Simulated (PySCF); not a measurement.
**AlMe2(guanMe): computed shieldings and shifts**

AlMe2(guanMe), C7H18AlN3, point group C2.

Bonds: Al1-C2, Al1-C6, Al1-N10, Al1-N16, N10-C11, N10-C12, C12-N13, C12-N16, N13-C14, N13-C15, N16-C17. C2 carries H3, H4, H5; C6 carries H7, H8, H9; C11 carries H18, H19, H20; C14 carries H21, H22, H23; C15 carries H24, H25, H26; C17 carries H27, H28, H29.

GIAO calculations in PySCF on the PBE0-D3(BJ)/def2-SVP structure: isolated species, non-relativistic, equivalent atoms averaged; basis pcSseg-1 (pcSseg-2 on Al).

Problem. Give the isotropic shieldings (ppm) with B3LYP, PBE, PBE0.

Solution. 
| atoms | environment | B3LYP | PBE | PBE0 |
| --- | --- | --- | --- | --- |
| Al1 | aluminium bonded to 2 C, 2 N | 391.5 | 384.0 | 399.3 |
| N10/N16 | nitrogen bonded to 2 C, Al | 133.8 | 133.0 | 140.7 |
| N13 | nitrogen bonded to 3 C | 185.8 | 184.1 | 192.5 |
| C12 | carbon bonded to 3 N | 2.7 | 12.0 | 9.6 |
| C14/C15 | carbon bonded to N, 3 H | 140.2 | 140.7 | 146.1 |
| C11/C17 | carbon bonded to N, 3 H | 144.9 | 145.3 | 150.7 |
| C2/C6 | carbon bonded to Al, 3 H | 193.1 | 194.3 | 197.8 |
| H21/H22/H23/H24/H25/H26 | hydrogen on a carbon bonded to N | 28.58 | 28.36 | 28.49 |
| H18/H19/H20/H27/H28/H29 | hydrogen on a carbon bonded to N | 28.76 | 28.51 | 28.67 |
| H3/H4/H5/H7/H8/H9 | hydrogen on a carbon bonded to Al | 32.17 | 31.98 | 32.03 |
| HOMO–LUMO gap (eV) | – | 6.53 | 4.80 | 7.00 |

Problem. And the chemical shifts, against references computed in the same way?

Solution. 
```
                  atoms  nucleus, reference  B3LYP    PBE   PBE0
                    Al1  27Al, [Al(H2O)6]3+  179.6  176.9  176.9
                N10/N16            15N, NH3  129.7  132.1  125.0
                    N13            15N, NH3   77.7   80.9   73.2
                    C12            13C, TMS  176.5  168.1  174.8
                C14/C15            13C, TMS   39.0   39.3   38.4
                C11/C17            13C, TMS   34.3   34.8   33.7
                  C2/C6            13C, TMS  -13.8  -14.2  -13.4
H21/H22/H23/H24/H25/H26             1H, TMS   2.80   2.84   2.77
H18/H19/H20/H27/H28/H29             1H, TMS   2.62   2.68   2.60
      H3/H4/H5/H7/H8/H9             1H, TMS  -0.79  -0.78  -0.77
```

Problem. Which part of the shielding of Al1 depends on the functional?

Solution. Diamagnetic: B3LYP 801, PBE 802, PBE0 801 ppm; paramagnetic: B3LYP -410, PBE -418, PBE0 -402 ppm. The diamagnetic part, set mainly by inner electrons, hardly moves; the paramagnetic part goes with low-lying magnetically allowed excitations and carries the spread.

Experimental scales use liquid or dissolved standards, which lie at an offset from isolated NH3 (liquid NH3: subtract about 20 ppm).

Wall-clock times with 29 atoms in the input: B3LYP/pcSseg-1 Al:pcSseg-2 NMR shielding, 38 s; PBE/pcSseg-1 Al:pcSseg-2 NMR shielding, 49 s; PBE0/pcSseg-1 Al:pcSseg-2 NMR shielding, 54 s. They ran on 2 threads of Intel Xeon 6975P-C. Each time covers all that its run computed. The hosts were shared with other jobs.
